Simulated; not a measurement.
Geometry optimisation, DFT PBEsol, scalar-relativistic, plane waves, PAW.

Input:

```yaml
crystal:
  lattice:
    - [7.67918, 0.0, 0.0]
    - [0.0, 7.67918, 0.0]
    - [0.0, 0.0, 19.2555]
  atoms:
    - { symbol: H, position: [0.409392, 0.0, 0.0519332] }
    - { symbol: H, position: [0.090608, 0.0, 0.0519332] }
    - { symbol: H, position: [0.909392, 0.0, 0.0519332] }
    - { symbol: H, position: [0.590608, 0.0, 0.0519332] }
    - { symbol: H, position: [0.409392, 0.5, 0.0519332] }
    - { symbol: H, position: [0.090608, 0.5, 0.0519332] }
    - { symbol: H, position: [0.909392, 0.5, 0.0519332] }
    - { symbol: H, position: [0.590608, 0.5, 0.0519332] }
    - { symbol: Si, position: [0.25, 0.0, 0.0968814] }
    - { symbol: Si, position: [0.75, 0.0, 0.0968814] }
    - { symbol: Si, position: [0.25, 0.5, 0.0968814] }
    - { symbol: Si, position: [0.75, 0.5, 0.0968814] }
    - { symbol: Si, position: [0.25, 0.25, 0.1673807] }
    - { symbol: Si, position: [0.75, 0.25, 0.1673807] }
    - { symbol: Si, position: [0.25, 0.75, 0.1673807] }
    - { symbol: Si, position: [0.75, 0.75, 0.1673807] }
    - { symbol: Si, position: [0.0, 0.25, 0.2378801] }
    - { symbol: Si, position: [0.5, 0.25, 0.2378801] }
    - { symbol: Si, position: [0.0, 0.75, 0.2378801] }
    - { symbol: Si, position: [0.5, 0.75, 0.2378801] }
    - { symbol: Si, position: [0.0, 0.0, 0.3083794] }
    - { symbol: Si, position: [0.5, 0.0, 0.3083794] }
    - { symbol: Si, position: [0.0, 0.5, 0.3083794] }
    - { symbol: Si, position: [0.5, 0.5, 0.3083794] }
    - { symbol: Si, position: [0.25, 0.0969069, 0.3768014] }
    - { symbol: Si, position: [0.75, 0.0969069, 0.3768014] }
    - { symbol: Si, position: [0.25, 0.4030931, 0.3581055] }
    - { symbol: Si, position: [0.75, 0.4030931, 0.3581055] }
    - { symbol: In, position: [0.0696697, 0.6441778, 0.427696], spin: 1.0 }
magnetization:
  spin_polarized: true
basis:
  ecutwfc: 420.0
kpoints:
  mp_grid: { grid: [2, 2, 1] }
hamiltonian:
  xc: pbesol
  pseudopotentials: { kind: paw, paw: { folder: soft_1 } }
scf:
  occupations: { method: gaussian, width: 0.05 }
  lower_state_search: "off"
relax:
  f_tol: 0.03
  max_steps: 60
  adjacent_minimum: "off"
  constraints: [{ sites: [0, 1, 2, 3, 4, 5, 6, 7, 8, 9, 10, 11] }]
output:
  write_density: true
  write_potential: true
  elf: true
  volumetric_format: npy
```

Command:

```bash
$ dft run input.yaml --threads 4 --pin off --max-ram 10240MiB --backend cpu --events-out ev --progress --plain --runs-dir out
```

Q: Where does it end, and by what steps?

A: The forces met the threshold. Limits of this set-up: coarse k mesh, thin slab, slab without dipole correction, PAW files made for another functional. After 22 steps the energy has fallen by 1.507 eV; In29 moved furthest, 1.63 Å. Joined: Si25–In29 (3.87 → 2.56 Å).

```json
{"step": "0", "energy less start (eV)": "0.0000", "largest force component (eV/Å)": "1.730", "accepted": "yes"}
{"step": "1", "energy less start (eV)": "-0.7733", "largest force component (eV/Å)": "0.417", "accepted": "yes"}
{"step": "2", "energy less start (eV)": "-0.8471", "largest force component (eV/Å)": "0.230", "accepted": "yes"}
{"step": "3", "energy less start (eV)": "-0.9350", "largest force component (eV/Å)": "0.373", "accepted": "yes"}
{"step": "4", "energy less start (eV)": "-1.0221", "largest force component (eV/Å)": "0.250", "accepted": "yes"}
{"step": "5", "energy less start (eV)": "-1.0943", "largest force component (eV/Å)": "0.201", "accepted": "yes"}
{"step": "6", "energy less start (eV)": "-1.1615", "largest force component (eV/Å)": "0.174", "accepted": "yes"}
{"step": "7", "energy less start (eV)": "-1.2116", "largest force component (eV/Å)": "0.248", "accepted": "yes"}
{"step": "8", "energy less start (eV)": "-1.2407", "largest force component (eV/Å)": "0.182", "accepted": "yes"}
{"step": "9", "energy less start (eV)": "-1.2534", "largest force component (eV/Å)": "0.082", "accepted": "yes"}
{"step": "10", "energy less start (eV)": "-1.2577", "largest force component (eV/Å)": "0.060", "accepted": "yes"}
{"step": "11", "energy less start (eV)": "-1.2618", "largest force component (eV/Å)": "0.063", "accepted": "yes"}
{"step": "12", "energy less start (eV)": "-1.2667", "largest force component (eV/Å)": "0.127", "accepted": "yes"}
{"step": "13", "energy less start (eV)": "-1.2749", "largest force component (eV/Å)": "0.091", "accepted": "yes"}
{"step": "14", "energy less start (eV)": "-1.2767", "largest force component (eV/Å)": "0.152", "accepted": "yes"}
{"step": "15", "energy less start (eV)": "-1.2869", "largest force component (eV/Å)": "0.224", "accepted": "yes"}
{"step": "16", "energy less start (eV)": "-1.4041", "largest force component (eV/Å)": "0.558", "accepted": "yes"}
{"step": "17", "energy less start (eV)": "-1.4619", "largest force component (eV/Å)": "0.302", "accepted": "yes"}
{"step": "18", "energy less start (eV)": "-1.4924", "largest force component (eV/Å)": "0.208", "accepted": "yes"}
{"step": "19", "energy less start (eV)": "-1.4969", "largest force component (eV/Å)": "0.242", "accepted": "yes"}
{"step": "20", "energy less start (eV)": "-1.4797", "largest force component (eV/Å)": "0.723", "accepted": "no"}
{"step": "21", "energy less start (eV)": "-1.5033", "largest force component (eV/Å)": "0.142", "accepted": "yes"}
{"step": "22", "energy less start (eV)": "-1.5075", "largest force component (eV/Å)": "0.030", "accepted": "yes"}
```

```xyz
29
Lattice="7.6792 0.0000 0.0000 0.0000 7.6792 0.0000 0.0000 0.0000 19.2555" Properties=species:S:1:pos:R:3
H 3.144 0.000 1.000
H 0.696 0.000 1.000
H 6.983 0.000 1.000
H 4.535 0.000 1.000
H 3.144 3.840 1.000
H 0.696 3.840 1.000
H 6.983 3.840 1.000
H 4.535 3.840 1.000
Si 1.920 0.000 1.865
Si 5.759 0.000 1.865
Si 1.920 3.840 1.865
Si 5.759 3.840 1.865
Si 1.921 1.923 3.125
Si 5.759 1.918 3.191
Si 1.919 5.763 3.272
Si 5.759 5.754 3.243
Si 0.038 1.894 4.466
Si 3.802 1.894 4.468
Si -0.014 5.767 4.653
Si 3.853 5.766 4.653
Si 0.016 0.084 5.952
Si 3.823 0.083 5.952
Si 0.108 3.755 5.923
Si 3.728 3.756 5.925
Si 1.920 0.561 7.335
Si 5.759 0.622 7.185
Si 1.917 3.196 7.412
Si 5.758 2.822 6.585
In 1.922 5.740 7.905
```

Run time: 13 min on 4 threads of Arm Neoverse V1, on a shared host, peak memory 2.4 GiB.
